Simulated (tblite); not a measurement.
C7H7O, charge -1, singlet, geometry from GFN2-xTB (a state made from the parent by changing its charge); tblite with GFN1-xTB.

Input for tblite:
```
$ tblite run mol.xyz --method gfn1 --charge -1 --spin 0 --grad --json tblite.json --no-restart

# file mol.xyz
15

C     -2.80440527    -0.31983126    -0.10487125
C     -1.31030712    -0.14421460    -0.03903161
C     -0.45842550    -1.24544328     0.02167452
C      0.90566386    -1.10456067     0.06658548
C      1.54906595     0.17461857     0.05274247
O      2.80199305     0.31401844     0.09373218
C      0.64213935     1.27991363    -0.01033464
C     -0.72041835     1.11651886    -0.05453417
H     -3.14599719    -1.06490403     0.61780869
H     -3.12362154    -0.65598717    -1.09763053
H     -3.31364917     0.62097561     0.10767569
H     -0.89468189    -2.24362121     0.03570709
H      1.53818816    -1.98539958     0.11611069
H      1.06624796     2.27906348    -0.02166704
H     -1.36230838     1.99571769    -0.10124677
```

Output, abridged:

```
xTB calculator
 | screened Coulomb repulsion
 | Coulomb electrostatics
 |  * isotropic Klopman-Ohno-Mataga-Nishimoto electrostatics
 |  * onsite third-order electrostatics
 | DFT-D3(BJ) dispersion correction

halogen bonding energy    0.0000000000000E+00 Eh
repulsion energy          3.3957996065228E-01 Eh
dispersion energy        -6.5392673882408E-03 Eh
number of electrons       4.2000000000000E+01 e
integral cutoff           1.9731147476801E+01 bohr

------------------------------------------------------------
  cycle        total energy    energy error   density error
------------------------------------------------------------
      1     -23.31055218002  -2.3643593E+01   7.1266749E-01
      2     -23.48835738717  -1.7780521E-01   4.1940095E-01
      3     -23.47148114336   1.6876244E-02   1.1545623E-01
      4     -23.49774432554  -2.6263182E-02   3.9519252E-02
      5     -23.50159620507  -3.8518795E-03   3.5310704E-03
      6     -23.50161791870  -2.1713631E-05   2.6157578E-03
      7     -23.50163887259  -2.0953891E-05   1.1765588E-03
      8     -23.50164334169  -4.4691048E-06   8.3275661E-05
      9     -23.50164329263   4.9059700E-08   1.3754883E-04
     10     -23.50164333726  -4.4623636E-08   5.5518619E-05
     11     -23.50164334614  -8.8809067E-09   5.8271505E-06
------------------------------------------------------------

electronic energy        -2.3834684039402E+01 Eh
total energy             -2.3501643346138E+01 Eh

Post processing:
 | Mayer-Wiberg bond orders

[Info] Tight-binding results written to 'tblite.txt'
[Info] JSON dump of results written to 'tblite.json'
```
